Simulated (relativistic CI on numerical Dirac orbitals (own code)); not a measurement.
## Sensitivity of the levels of Db XX to α and to the nuclear radius

Computed by Dirac-Coulomb-Breit CI, separate exchange-only KLI orbitals for each configuration, derivatives by finite differences, unscaled Slater integrals, QED left out (own radial code, finite nucleus).

Configurations in the expansion (outside the closed core [Xe] 4f14 5d10 6s2): 5f⁶, 5f⁵7s, 5f⁴7s². The list is cut by size and lacks configurations that can hold low levels.

With x = (α/α₀)² − 1 an excitation energy changes as ω = ω₀ + qx; K = 2q/ω₀ is the relative enhancement. Terms are leading LS components, so labels can repeat. The field-shift factor is F = δν/δ⟨r²⟩ for the transition from the lowest level.

Lowest level 5f⁶ ⁵D0.

| Level | ω₀ (cm⁻¹) | q (cm⁻¹) | K | F (GHz/fm²) |
| --- | --- | --- | --- | --- |
| 5f⁶ ⁵D1 | 18753.0 | 27210 | 2.9 | 17.5 |
| 5f⁶ ⁷F2 | 32124.8 | 41270 | 2.57 | 26.9 |
| 5f⁶ ⁷F3 | 41043.8 | 46670 | 2.27 | 31 |
| 5f⁶ ⁵G6 | 46588.4 | 28850 | 1.24 | 21.7 |
| 5f⁶ ⁷F4 | 47466.8 | 49020 | 2.07 | 33 |
| 5f⁶ ⁷F0 | 49546.2 | 49410 | 1.99 | 33.5 |
| 5f⁶ ⁷F5 | 51149.3 | 47180 | 1.84 | 32.4 |
| 5f⁶ ⁷F6 | 63055.8 | 51290 | 1.63 | 36.2 |
| 5f⁶ ⁷F1 | 65403.0 | 57050 | 1.74 | 39.6 |
| 5f⁶ ³F2 | 66583.3 | 35570 | 1.07 | 27.7 |
| 5f⁶ ³G3 | 70257.6 | 39520 | 1.12 | 30.3 |
| 5f⁶ ³H4 | 74939.8 | 43190 | 1.15 | 33 |
| 5f⁶ ⁷F5 | 75256.3 | 47950 | 1.27 | 35.7 |

At this charge energies of transitions that change n are usually good to better than 1 %, and those within a shell (Δn = 0) to a few per cent. Terms inside the open d or f shell come out 10 to 20 % too wide with unscaled integrals.
